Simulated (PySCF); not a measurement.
# Correlation energy of Db⁶⁸⁺ (dubnium, charge +68)

Starting occupation: [Kr] 4d1, 4d3/2 with m_j = +3/2. Computed with PySCF 2.14 in an uncontracted even-tempered set (15 s from 14 bohr⁻², ratio 2.8; 14 p from 18 bohr⁻², ratio 2.8; 9 d from 18 bohr⁻², ratio 2.8; 3 f from 63 bohr⁻², ratio 3), with X2C-1e with screened-nucleus spin-orbit coupling, Gaussian nucleus. Frozen: [Ar] 3d10; 9 electrons correlated; the 88 highest virtual spinors left out.

MP2 pair energies summed by pair of shells (mhartree):

| pair | energy | share (%) |
| --- | --- | --- |
| 4p3/2-4p3/2 | -118.14 | 43.8 |
| 4p1/2-4p3/2 | -67.03 | 24.9 |
| 4d3/2-4p3/2 | -21.13 | 7.8 |
| 4p3/2-4s1/2 | -15.52 | 5.8 |
| 4p1/2-4p1/2 | -13.67 | 5.1 |
| 4p1/2-4s1/2 | -10.55 | 3.9 |
| 4d3/2-4p1/2 | -10.54 | 3.9 |
| 4s1/2-4s1/2 | -7.89 | 2.9 |
| 4d3/2-4s1/2 | -5.25 | 1.9 |

Total MP2 correlation energy: -269.72 mhartree.

At this charge the one-electron X2C treatment keeps the bare 1/r₁₂, with no two-electron picture change or Breit term. The effect here is smaller than on the frozen 1s shell.
